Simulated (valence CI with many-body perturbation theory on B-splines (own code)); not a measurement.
The numbers below are computed, except where a source is named.
**Th³⁹⁺: magnetic and hyperfine properties of the levels**

Method: configuration interaction combined with many-body perturbation theory (CI+MBPT): five valence electrons over a frozen Dirac-Fock core [Kr] 4d10, a basis of 7 s, 7 p, 7 d, 7 f, 4 g, 2 h functions for each j, with the one-electron correlation potential Σ1, the two-electron term Σ2, the three-electron term Σ3, Breit, model QED; selected CI, second order for the rest (own B-spline code, finite nucleus).

No measured spectrum was set against this ion. As an estimate, large intervals hold to a few tenths of a per cent, small ones and those within an open d or f shell to about a per cent. Core correlation moves these levels by up to 8500 cm⁻¹, and in measured spectra 5 to 20 % of such shifts remained as error; rates that hang on mixing are uncertain with them. Among the levels kept, up to 600 cm⁻¹ of a level comes from second order outside the variational space, and about a tenth of that is noise between levels of different J, which matters for small intervals. Only levels of the ground parity were solved; by the run's estimate the other parity begins above the list, which can be wrong where configurations are misplaced.

A/g_I is the dipole constant over the nuclear g factor μ/I (μ in nuclear magnetons, uniformly magnetised nucleus), B/Q the quadrupole constant per barn. Both hold the static response of the core; the bare values leave it out. Large factors of s and p1/2 electrons are usually good to 5 to 10 %; those of open d and f shells near neutrality can be off by tens of per cent, and small factors of p3/2, d and f electrons come from cancelling terms and can be off by a factor of two or in sign, in half-filled shells by more. B is blank for J = 1/2, where it vanishes, and for nearly pure S terms. Energies count from the lowest level.

Levels are named by their leading jj configuration (3d3/2^4 stands for four electrons in 3d with j = 3/2), which in mixed levels can hold well under half, so a name can repeat and another be missing. Letters in brackets count levels of one name in rising energy.

```
                       Level  E (eV)       g  A/g_I (MHz)  A/g_I bare  B/Q (MHz/b)  B/Q bare
             (4f5/2^5) J=5/2   0.000   0.671        11800       11100       -10600     -9730
   (4f5/2^4 4f7/2) J=7/2 [a]   8.272   0.937         8030        7980        -8910     -8160
   (4f5/2^4 4f7/2) J=5/2 [a]   9.723   0.929         8980        9010        -6070     -5470
   (4f5/2^4 4f7/2) J=3/2 [a]  10.445   0.862        10600       10600        -2860     -2540
       (4f5/2^4 4f7/2) J=1/2  11.674  -0.238        26500       23600                       
   (4f5/2^4 4f7/2) J=9/2 [a]  12.555   1.024         7340        7590        -6380     -5870
      (4f5/2^4 4f7/2) J=15/2  13.335   1.002         7940        8160         2030      1620
  (4f5/2^4 4f7/2) J=11/2 [a]  14.300   1.037         7470        7790        -3230     -3030
   (4f5/2^4 4f7/2) J=7/2 [b]  14.977   1.164         5610        6250        -74.1      -112
      (4f5/2^4 4f7/2) J=13/2  15.022   1.027         7670        7970        -2260     -2210
   (4f5/2^4 4f7/2) J=9/2 [b]  17.439   1.168         5750        6430         6280      5640
   (4f5/2^4 4f7/2) J=5/2 [b]  19.328   1.330         3440        4550         -457      -487
  (4f5/2^4 4f7/2) J=11/2 [b]  19.994   1.195         5620        6400        10400      9290
 (4f5/2^3 4f7/2^2) J=9/2 [a]  21.110   0.984         7160        7210        -5670     -5190
 (4f5/2^3 4f7/2^2) J=5/2 [a]  21.232   0.942         8980        9060        -7990     -7230
(4f5/2^3 4f7/2^2) J=15/2 [a]  21.863   1.079         6780        7200        -2710     -2640
 (4f5/2^3 4f7/2^2) J=3/2 [a]  21.939   1.036         6710        6940         2110      1850
(4f5/2^3 4f7/2^2) J=11/2 [a]  22.237   1.027         6980        7200        -3540     -3260
   (4f5/2^4 4f7/2) J=3/2 [b]  22.411   1.377         2410        3610         2310      2070
(4f5/2^3 4f7/2^2) J=13/2 [a]  22.602   1.045         6970        7260        -4180     -3880
     (4f5/2^3 4f7/2^2) J=1/2  23.288   0.298        22600       21500                       
 (4f5/2^3 4f7/2^2) J=7/2 [a]  23.907   0.963         7240        7210         45.5      5.37
(4f5/2^3 4f7/2^2) J=17/2 [a]  23.925   1.015         7410        7620         7280      6500
 (4f5/2^3 4f7/2^2) J=7/2 [b]  24.858   1.005         8050        8300        -1510     -1340
 (4f5/2^3 4f7/2^2) J=9/2 [b]  25.993   1.045         6630        6880         6110      5480
(4f5/2^3 4f7/2^2) J=15/2 [b]  26.303   1.000         7630        7810          906       806
 (4f5/2^3 4f7/2^2) J=9/2 [c]  26.375   1.034         7270        7550         -969      -909
 (4f5/2^3 4f7/2^2) J=5/2 [b]  26.633   1.061         6000        6250         2300      2110
    (4f5/2^3 4f7/2^2) J=19/2  26.641   1.038         7250        7550        10300      9230
    (4f5/2^3 4f7/2^2) J=21/2  27.153   1.045         7290        7620        13700     12300
(4f5/2^3 4f7/2^2) J=11/2 [b]  27.176   1.074         6830        7230          477       390
(4f5/2^3 4f7/2^2) J=17/2 [b]  27.587   1.005         7820        8050         -289      -260
(4f5/2^3 4f7/2^2) J=13/2 [b]  27.612   0.974         8110        8230        -3630     -3240
 (4f5/2^3 4f7/2^2) J=3/2 [b]  27.613   1.385        -1240        -434         5730      5170
(4f5/2^3 4f7/2^2) J=13/2 [c]  28.071   1.057         7170        7550         2610      2300
 (4f5/2^3 4f7/2^2) J=7/2 [c]  28.294   1.382         2710        3960         6190      5540
 (4f5/2^3 4f7/2^2) J=5/2 [c]  28.428   0.873        10000        9920         4370      3910
 (4f5/2^3 4f7/2^2) J=9/2 [d]  29.134   1.080         6770        7200         1240      1110
(4f5/2^3 4f7/2^2) J=11/2 [c]  29.312   1.050         6770        7070        10800      9730
(4f5/2^3 4f7/2^2) J=15/2 [c]  30.244   1.090         6480        6920         4180      3660
```

(1) Take the isotope of mass number 229, with I = 5/2, μ = 0.46 μN and Q = 3.11 b. What is the hyperfine structure of (4f5/2^4 4f7/2) J=5/2 [a]?

## Answers

(1) From the table A = 1650 MHz, B = -18900 MHz. Shifts from the centre of gravity in MHz: F = 0: -27700, F = 1: -21500, F = 2: -10800, F = 3: 944, F = 4: 8680, F = 5: 5590.

Run time: the calculation behind this took 9.9 min (wall time) on one thread of Arm Neoverse V1. The host was shared, so the time is rough.
